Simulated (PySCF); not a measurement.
CH7AsBF.
InChI=1S/CH7AsBF/c2-3-1-4/h1,3H2,2H3

A linear-response calculation (PySCF, def2-SVPD basis, gas phase, vertical, core orbitals frozen in the response) gave these numbers; the functional is withheld.

Orbital energies (eV): HOMO-3 -11.60, HOMO-2 -10.73, HOMO-1 -10.19, HOMO -10.14, LUMO 1.49, LUMO+1 1.98, LUMO+2 2.08.

```
state  E (eV)       f   main configurations (H = HOMO, L = LUMO)
   S1    7.56   0.064                                H-1→L (80%)
   S2    7.59  0.0067                                  H→L (77%)
   S3    7.75  0.0097  H-1→L+2 (28%), H-1→L+1 (28%), H→L+1 (26%)
   S4    7.79   0.021                 H-1→L+1 (45%), H→L+1 (35%)
   S5    7.85   0.027    H-1→L+2 (37%), H-2→L (13%), H→L+1 (13%)
   S6    8.00  0.0072                   H→L+2 (80%), H→L+1 (13%)
```

Triplets, Tamm–Dancoff:

| state | E (eV) | λ (nm) | main configurations (H = HOMO, L = LUMO) |
| --- | --- | --- | --- |
| T1 | 7.08 | 175.2 | H-1→L+1 (60%), H-2→L+1 (17%), H-1→L (9%) |
| T2 | 7.21 | 172.0 | H-1→L (39%), H-2→L (16%), H-1→L+2 (14%) |
| T3 | 7.24 | 171.3 | H-1→L+2 (32%), H-2→L+2 (20%), H→L (13%) |
| T4 | 7.38 | 168.1 | H→L (45%), H-1→L (11%) |

Vertical ionisation energy by ΔSCF with the same functional: 10.51 eV. Mean static polarisability: 63.6 au.

**Question.** Which of these was used?
A. wB97X-D
B. PBE0
C. HF
D. PBE

**Answer.** A. wB97X-D is range-separated, 22% exact exchange at short range and 100% at long range (ω = 0.2 bohr⁻¹). In this run −ε(HOMO) = 10.14 eV differs from the ΔSCF value by -0.37 eV, and S1 differs from the orbital gap of 11.63 eV by -4.07 eV. The ratio −ε(HOMO)/IP is 0.97. Usual ranges for neutral molecules in this basis: 0.89 to 0.99 with wB97X-D, 0.5 to 0.7 with PBE, 0.7 to 0.83 with PBE0; Hartree–Fock can't fall below 1, since the ion's relaxation only lowers the ΔSCF value. The other options: PBE, a GGA without exact exchange; HF, time-dependent Hartree–Fock, 100% exact exchange; PBE0, a global hybrid with 25% exact exchange.

Theory: TDDFT wB97X-D/def2-SVPD, vertical, gas phase, core orbitals frozen in the response (PySCF). Isolated species at its PBE0-D3(BJ)/def2-SVP geometry (one conformer only). The wB97X-D/def2-SVPD calculation is non-relativistic and has no spin–orbit coupling, an omission that weighs most on arsenic.

The values belong to the conformer `[F:1][CH2:2][BH2-:3][AsH3+:4]`: F1–C2–B3–As4 44°.

Without π bonds the low states may be Rydberg-like; a valence basis with one diffuse set may place them up to an eV too high.

The TDDFT wB97X-D/def2-SVPD run behind this (11 atoms in its input) took 93 s (wall time) on one thread (processor not recorded).
